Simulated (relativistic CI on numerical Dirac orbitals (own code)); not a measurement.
No XCVII: sensitivity of the levels to the model

Base calculation: Dirac-Coulomb-Breit CI, orbitals from a KLI potential per configuration, a model potential for QED, unscaled Slater integrals.

Configurations in the expansion (outside the closed core 1s2): 2s2.2p2, 2s.2p3, 2p4, 2s2.2p.3s, 2s2.2p.3p, 2s2.2p.3d, 2p3.3s, 2p3.3p, 2p3.3d, 2s.2p2.3s, 2s.2p2.3p, 2s.2p2.3d, 2s2.2p.4s, 2s2.2p.4p, 2s2.2p.4d, 2s2.2p.4f, 2s2.3s2, 2s2.3s.3p, 2s2.3s.3d, 2s2.2p.5s, 2s2.3p2, 2s2.2p.5p, 2s2.2p.5d, 2s2.2p.5f, 2s2.2p.5g, 2s2.3p.3d, 2s.2p2.4s, 2s.2p.3s2, 2s2.3d2, 2s.2p2.4p, 2s.2p2.4d, 2s.2p2.4f, 2s.2p.3s.3p, 2s.2p.3s.3d, 2s.2p.3p2, 2s.2p.3p.3d. Levels of other configurations are missing.

Variants: (1) non-relativistic limit; (2) one mean potential for all configurations. Shifts of the energy above 2s2.2p2 3P_0, in eV, for the lowest level and the first level of each name with at least 55 % of one term (blank where a level changes its place among those of its configuration and J or its character, or is not in the variant):

```tsv
Level	Base	Δ(1)	Δ(2)
2s2.2p2 3P_0	0.0	0.0	0.0
2s2.2p2 3P_1	6744.3	-6744.3	+0.2
2s2.2p2 1D_2	6757.9		+0.2
2s2.2p2 3P_2	13582.1		+0.4
2s2.2p2 1S_0	13685.7	-13567.8	+0.4
2s.2p3 3D°_3	14032.6	-13709.6	+0.6
2s.2p3 3P°_0	14158.8	-13778.7	+0.6
2s.2p3 1D°_2	14193.8		+0.6
2s.2p3 3P°_1	14201.4		+0.6
2p4 3P_2	14754.0	-14003.7	+1.4
2p4 1S_0	14859.5		+1.4
2p4 3P_1	21552.0	-20801.7	+1.1
2p4 1D_2	21565.6	-20759.0	+1.1
2s2.2p.3s 3P°_0	23281.5	-4980.4	-2.4
2s2.2p.3s 3P°_1	23284.4	-4983.2	-2.4
2s2.2p.3p 3D_1	23426.3		-2.1
2s2.2p.3p 3P_0	23522.3	-5101.7	-1.5
2s.2p2.3s 3P_0	23854.8	-5322.8	-2.4
2s2.2p.3d 3F°_2	25553.1		-2.4
2p4 3P_0	28461.0		+0.9
2s2.2p.3s 3P°_2	30152.6	-11851.4	-0.9
2s2.2p.3s 1P°_1	30167.6	-11847.9	-1.0
```

At this charge energies of transitions that change n are usually good to better than 1 %, and those within a shell (Δn = 0) to a few per cent.

Ionisation energy from the two ground configurations alone: base 40484.2 eV. The NIST ASD value (theoretical) is 40500 eV.

LS names give the leading component of a level, which can be under half, so a name can repeat, a term be missing and a line seem to break the LS rules.

Timing: 3 timed runs behind this needed 0.81 to 5 s of wall time each, on one thread (processor not recorded).
